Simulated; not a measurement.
Reactions of CH3ClGeO, SMILES `O=[CH][GeH2][Cl]`.

Computed with an electronic-structure code on PBE0-D4/def2-TZVP structures; ΔE is electronic, products minus reactants. CCSD(T)/CBS is the MP2 limit (def2-TZVPP, def2-QZVPP) plus CCSD(T) − MP2 in def2-TZVPP, frozen cores. This one scheme is used for every species. DFT in def2-TZVPP. B3LYP here is the variant with VWN-RPA as its local correlation; programs differ in this. def2 core potentials past Kr. For Ge, I outer-core shells are correlated without core-valence functions, which leaves a few kJ/mol of doubt a bond. Scalar relativity is left out up to krypton. One conformer a species, not always the lowest.

```csv
reaction,CCSD/CBS(def2) (eV),MP2/CBS(def2) (eV),ωB97M-V (eV),B3LYP-D4 (eV),CCSD(T)/CBS(def2) (eV)
`O=[CH][GeH2][Cl]` + `N=C[SiH3]` → `O=C/N=C\[SiH3]` + `[Cl][GeH3]`,-0.29,-0.35,-0.36,-0.36,-0.31
`O=[CH][GeH2][Cl]` + `C=C(C)O` → `C=C(O)CC=O` + `[Cl][GeH3]`,-0.10,-0.09,-0.10,-0.05,-0.09
`O=[CH][GeH2][Cl]` + HI → `[Cl][GeH2][I]` + `C=O`,-1.10,-1.19,-1.04,-1.04,-1.08
`O=[CH][GeH2][Cl]` + `BCB(C)C` → `B[CH2][GeH2][Cl]` + `CB(C)C=O`,-0.16,-0.16,-0.10,-0.10,-0.15
`O=[CH][GeH2][Cl]` + `OC(F)(F)F` → `FC(F)(F)[O][GeH2][Cl]` + `C=O`,-0.60,-0.61,-0.59,-0.57,-0.59
`O=[CH][GeH2][Cl]` + BH₃ → `[BH2][GeH2][CH]=O` + HCl,0.79,0.85,0.85,0.82,0.77
```

Largest T1 diagnostic: 0.017, for `O=C/N=C\[SiH3]`.

Wall-clock times of runs on species here: PBE0-D4/def2-TZVP vibrational analysis (14 runs), 1.5 s to 11 min each. They ran on 2 to 4 threads of various AMD EPYC, Arm Neoverse and Intel Xeon processors (where recorded). Some shared hosts; development build.
